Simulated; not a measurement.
Calculated with an electronic-structure code (gas phase, PBE0-D4/def2-TZVP geometries, no zero-point term in ΔE). CBS: MP2 limit from def2 TZ/QZ plus the TZ coupled-cluster correction, frozen cores. Functionals use def2-TZVPP. B3LYP here is the variant with VWN-RPA as its local correlation; programs differ in this. For As outer-core shells are correlated without core-valence functions, which leaves a few kJ/mol of doubt a bond. Scalar relativity is left out up to krypton. Each species was taken in one conformer, which may not be the lowest.

Consider the ligand exchange at the Si–N bond: `CCN([SiH3])C(C)(C)C` + `[SiH3]C[AsH2]` → `[SiH3]C[AsH][SiH3]` + `CCNC(C)(C)C`.

| level | ΔE (kJ/mol) |
| --- | --- |
| PBE-D4 | 3.7 |
| B3LYP-D4 | 15.5 |
| ωB97X-V | 15.2 |
| PBE0 | -0.3 |
| MP2/def2-TZVPP | 19.0 |
| HF/def2-QZVPP | 10.9 |
| SCS-MP2/def2-QZVPP | 18.6 |
| MP2/CBS(def2) | 16.6 |

**Question.** What does CCSD(T)/CBS give? (Best estimate.)

**Answer.** The calculation gave: +14.1 kJ/mol. The listed levels differ from it by -10.4, 1.4, 1.1, -14.4, 4.9, -3.2, 4.5, 2.5 kJ/mol.

Largest T1 diagnostic among the species: 0.011.

From PBE to PBE0 (25 % exact exchange), in def2-TZVPP and without D4, ΔE moves by +3.7 kJ/mol. In def2-TZVPP, CCSD(T) changes the Hartree–Fock value by +7.0 kJ/mol (the triples alone add +0.8 kJ/mol) and MP2 changes it by +9.5 kJ/mol.

CCSD(T)/CBS has its own doubt, a few kJ/mol and more with outer-core shells, so smaller differences from it don't rank the levels.

Wall times of runs on species here (10 to 25 atoms): PBE-D4/def2-TZVPP single point (4 runs), 3.4 to 3.9 s each on 2 to 4 threads, plus one NVIDIA H100 GPU for 2 of the runs; PBE0-D4/def2-TZVP vibrational analysis, 3.5 min on 2 threads. They ran on AMD EPYC 7R13 or Arm Neoverse V1 (where recorded). Some hosts and some GPUs were shared, and the program was a development build.
